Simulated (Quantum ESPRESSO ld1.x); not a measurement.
The numbers below are computed, except where a source is named.
Q: The aim is neutral polonium in [Hg] 6p4. What will ld1.x (Quantum ESPRESSO 7.5) do with this input?

```
 &input
    zed=84.0,
    iswitch=1,
    rel=0,
    dft='BLYP',
    config='[Hg] 6p4 1s1',
    verbosity='high',
    prefix='ld1',
    max_out_wfc=37,
    file_charge='ld1.rho',
 /
```

A: Refused. The program stops in el_config with "wavefunction 1S found too many times": the bracketed core already holds 1s.

Output (excerpt):

```
     Program LD1 v.7.5 starts

 %%%%%%%%%%%%%%%%%%%%%%%%%%%%%%%%%%%%%%%%%%%%%%%%%%%%%%%%%%%%%%%%%%%%%%%%%%%%%%
     Error in routine el_config (16):
     wavefunction 1S found too many times
 %%%%%%%%%%%%%%%%%%%%%%%%%%%%%%%%%%%%%%%%%%%%%%%%%%%%%%%%%%%%%%%%%%%%%%%%%%%%%%

     stopping ...
```

Run on one thread of a shared host, so times are rough (Intel(R) Xeon(R) Processor @ 2.60GHz): 0.48 s of CPU time, 0.51 s wall.
